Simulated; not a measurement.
Reactions of C₂H₇FOSeSi, SMILES `CO[SiH](F)[Se]C`.

Computed with an electronic-structure code on PBE0-D4/def2-TZVP structures; ΔE is electronic, products minus reactants. CCSD(T)/CBS is the MP2 limit (def2-TZVPP, def2-QZVPP) plus CCSD(T) − MP2 in def2-TZVPP, frozen cores. This one scheme is used for every species. Functionals use def2-TZVPP. def2 core potentials past Kr. For Ge, Hf, Se outer-core shells are correlated without core-valence functions, which leaves a few kJ/mol of doubt a bond. Scalar relativity is left out up to krypton. One conformer a species, not always the lowest.

```
                                                                                         reaction  CCSD(T)/CBS(def2) (kJ/mol)
                                   `CO[SiH](F)[Se]C` + `O[SiH3]` → `CO[SiH](F)O[SiH3]` + `C[SeH]`                         -76
                        `CO[SiH](F)[Se]C` + `CC[NH][AlH2]` → `CC[N](C)[AlH2]` + `CO[SiH](F)[SeH]`                          28
            `CO[SiH](F)[Se]C` + `[CH3][GeH]([F])[Cl]` → `C[Se][Ge]([CH3])([F])[Cl]` + `CO[SiH2]F`                           ?
               `CO[SiH](F)[Se]C` + `[OH][Al]([OH])[Cl]` → `C[Se][SiH](O)F` + `C[O][Al]([OH])[Cl]`                           2
                    `CO[SiH](F)[Se]C` + `CO[Si](S)(Cl)OC` → `CO[Si](Cl)(OC)[Se]C` + `CO[SiH](F)S`                          -2
                                              `CO[SiH](F)[Se]C` + `BC` → `B[SiH](F)OC` + `C[Se]C`                           ?
                                            `CO[SiH](F)[Se]C` + `BSC` → `B[Se]C` + `CO[SiH](F)SC`                           3
                                          `CO[SiH](F)[Se]C` + H₂Se → `CO[SiH](F)[SeH]` + `C[SeH]`                           0
`CO[SiH](F)[Se]C` + `[Cl][Hf]([Cl])([Cl])[SeH]` → `CO[SiH](F)[SeH]` + `C[Se][Hf]([Cl])([Cl])[Cl]`                          -2
                                                 `CO[SiH](F)[Se]C` + H₂ → `CO[SiH](F)[SeH]` + CH₄                           ?
```

Task: Fill in the missing values. (An estimate is asked.)

Result: the program gave: `CO[SiH](F)[Se]C` + `[CH3][GeH]([F])[Cl]` → `C[Se][Ge]([CH3])([F])[Cl]` + `CO[SiH2]F`: -1.3 kJ/mol; `CO[SiH](F)[Se]C` + `BC` → `B[SiH](F)OC` + `C[Se]C`: +140.5 kJ/mol; `CO[SiH](F)[Se]C` + H₂ → `CO[SiH](F)[SeH]` + CH₄: -74.4 kJ/mol.

Largest T1 diagnostic: 0.014, for `BSC`.

Wall-clock times of runs on species here (2 to 17 atoms): PBE0-D4/def2-TZVPP single point (27 runs), 0.05 to 67 s each on 2 to 4 threads, plus one NVIDIA H100 GPU for 6 of the runs; MP2/def2-QZVPP single point (21 runs), 4.3 to 92 s each on 2 to 4 threads, plus one NVIDIA H100 GPU for 7 of the runs; CCSD(T)/def2-TZVPP single point (27 runs), 0.1 s to 10 min each on 2 to 4 threads, plus one NVIDIA H100 GPU for 9 of the runs; PBE0-D4/def2-TZVP vibrational analysis (19 runs), 0.15 s to 3.7 min each on 2 to 4 threads. They ran on various AMD EPYC, Arm Neoverse and Intel Xeon processors (where recorded). Some hosts and some GPUs were shared, so the times are rough. The program was a development build.
